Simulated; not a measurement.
`[CH3][SnH]([F])[SeH]`. Total charge 0; spin multiplicity 1. Sn: def2 effective core potential.

Cartesian coordinates in Å:
```
C -1.2431 0.5085 -0.1878
Sn 0.4362 -0.4747 0.6585
F 0.1821 -2.3200 0.1531
Se 2.6197 0.2849 -0.3310
H -1.1874 1.5785 0.0098
H -1.2446 0.3333 -1.2631
H -2.1544 0.0984 0.2470
H 0.6001 -0.5205 2.3532
H 1.9916 0.5117 -1.6397
```

Q: What are the harmonic wavenumbers in cm⁻¹ at PBE0-D4/def2-TZVP (finite differences of forces, unscaled)? (Estimate.)

A: The calculation gave: 68, 100, 131, 138, 152, 249, 499, 547, 568, 607, 655, 774, 785, 1226, 1447, 1449, 1958, 2442, 3073, 3175, 3177.

Q: Is this a minimum?

A: Yes, all 21 modes are real.

Q: Give the ideal-gas thermochemistry at 298.15 K and 1 bar (rigid rotor, harmonic oscillator; point group C1, symmetry number 1).

A: Zero-point energy 138.9 kJ/mol; H(298) − E = 162.1 kJ/mol; entropy 383.5 J/(mol·K), of which translation 176.9, rotation 119.4, vibration 87.2; G(298) − E = 47.8 kJ/mol. Modes under 100 cm⁻¹ are hindered rotations or soft bends, so the harmonic entropy is rough.

Wall times of runs on this molecule (9 atoms): PBE0-D4/def2-TZVP relaxation, 21 s; PBE0-D4/def2-TZVP vibrational analysis, 80 s. They ran on 4 threads of Intel Xeon 6975P-C. The hosts were shared with other jobs. The program was a development build.
